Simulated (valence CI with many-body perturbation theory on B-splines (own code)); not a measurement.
# Fm⁹⁴⁺: magnetic and hyperfine properties of the levels

Computed by valence CI with perturbative core correlation (CI+MBPT): four valence electrons over a frozen Dirac-Fock core [He], radial functions for each j: 11 s, 11 p, 10 d, 8 f, 5 g, 2 h, with the one-electron correlation potential Σ1, the two-electron term Σ2, the three-electron term Σ3, Breit, model QED; selected CI, second order for the rest, scaled by the run's own slope (own B-spline code, finite nucleus).

The last digits are not significant, and no measured levels were compared; by estimate large intervals hold to a few tenths of a per cent, small ones and those within an open d or f shell to about a per cent. Among the levels kept, up to 1000 cm⁻¹ of a level comes from second order outside the variational space, and about a tenth of that is noise between levels of different J, which matters for small intervals.

A/g_I is the dipole constant over the nuclear g factor μ/I (μ in nuclear magnetons, uniformly magnetised nucleus), B/Q the quadrupole constant per barn. Both hold the static response of the core; the bare values leave it out. Large factors of s and p1/2 electrons are usually good to 5 to 10 %; those of open d and f shells near neutrality can be off by tens of per cent, and small factors of p3/2, d and f electrons come from cancelling terms and can be off by a factor of two or in sign, in half-filled shells by more. B is blank for J = 1/2, where it vanishes, and for nearly pure S terms. Energies count from the lowest level. Levels with J = 0 are left out.

Levels are named by their leading jj configuration (3d3/2^4 stands for four electrons in 3d with j = 3/2), which in mixed levels can hold well under half, so a name can repeat and another be missing. Letters in brackets count levels of one name in rising energy.

```csv
Level,E (Ry),g,A/g_I (MHz),A/g_I bare,B/Q (MHz/b),B/Q bare
(2s^2 2p1/2 2p3/2) J=1,446.8,1.441,-7790000,-7710000,2420000,2430000
(2s^2 2p1/2 2p3/2) J=2,447.9,1.092,1.24e+07,1.24e+07,4740000,4740000
(2s 2p1/2^2 2p3/2) J=2,484.2,1.434,3.07e+07,3.05e+07,4770000,4780000
(2s 2p1/2^2 2p3/2) J=1,494.2,1.100,-2.63e+07,-2.59e+07,2560000,2570000
(2s^2 2p3/2^2) J=2,899.9,1.263,2310000,2350000,113000,113000
(2s 2p1/2 2p3/2^2) J=2 [a],928.7,1.518,2.04e+07,2.02e+07,348000,348000
(2s 2p1/2 2p3/2^2) J=3,931.9,1.254,2.81e+07,2.79e+07,-6960,-7020
(2s 2p1/2 2p3/2^2) J=1 [a],943.1,1.280,-3.43e+07,-3.39e+07,-966000,-967000
(2s 2p1/2 2p3/2^2) J=2 [b],943.3,1.007,-2980000,-2800000,-246000,-246000
(2s 2p1/2 2p3/2^2) J=1 [b],943.8,1.234,7.75e+07,7.69e+07,678000,679000
(2p1/2^2 2p3/2^2) J=2,982.8,1.268,2170000,2280000,110000,110000
(2s 2p3/2^3) J=2,1388.9,1.415,3.10e+07,3.08e+07,-4920000,-4920000
(2s 2p3/2^3) J=1,1398.9,1.113,-2.65e+07,-2.62e+07,-2280000,-2290000
(2p1/2 2p3/2^3) J=1,1433.1,1.442,-7990000,-7820000,-2420000,-2430000
(2p1/2 2p3/2^3) J=2,1434.1,1.087,1.24e+07,1.24e+07,-4960000,-4960000
(2s^2 2p1/2 3s) J=1,1622.0,1.261,3.84e+07,3.82e+07,-23200,-23200
(2s^2 2p1/2 3p1/2) J=1,1632.1,0.593,2.80e+07,2.80e+07,-5220,-5220
(2s 2p1/2^2 3s) J=1,1657.0,1.943,7.53e+07,7.46e+07,4750,4750
(2s 2p1/2^2 3p1/2) J=1,1668.5,1.275,6.49e+07,6.44e+07,-8450,-8460
(2s^2 2p1/2 3p3/2) J=2,1766.9,1.119,1.12e+07,1.12e+07,1560000,1560000
(2s^2 2p1/2 3p3/2) J=1,1767.1,1.489,-9790000,-9740000,788000,789000
(2s^2 2p1/2 3d3/2) J=2,1773.9,0.717,1.10e+07,1.10e+07,306000,307000
(2s^2 2p1/2 3d3/2) J=1,1776.0,0.821,-1.02e+07,-1.02e+07,148000,149000
(2s 2p1/2^2 3p3/2) J=2,1801.9,1.438,2.57e+07,2.54e+07,1430000,1430000
(2s 2p1/2^2 3p3/2) J=1,1803.1,1.147,-2.83e+07,-2.80e+07,794000,795000
(2s^2 2p1/2 3d5/2) J=3,1805.3,1.071,7260000,7250000,288000,289000
(2s^2 2p1/2 3d5/2) J=2,1805.5,1.296,-2900000,-2920000,379000,380000
(2s 2p1/2^2 3d3/2) J=1,1809.4,0.480,-2.87e+07,-2.85e+07,145000,146000
(2s 2p1/2^2 3d3/2) J=2,1809.7,1.063,2.95e+07,2.92e+07,285000,287000
(2s 2p1/2^2 3d5/2) J=3,1839.8,1.298,1.96e+07,1.94e+07,282000,284000
(2s 2p1/2^2 3d5/2) J=2,1841.4,1.042,-1.93e+07,-1.91e+07,228000,229000
```

The run behind this took 94 s (wall time) on one thread of AMD EPYC 7R43 (Zen 3). The host was shared with other jobs, which can slow a run.
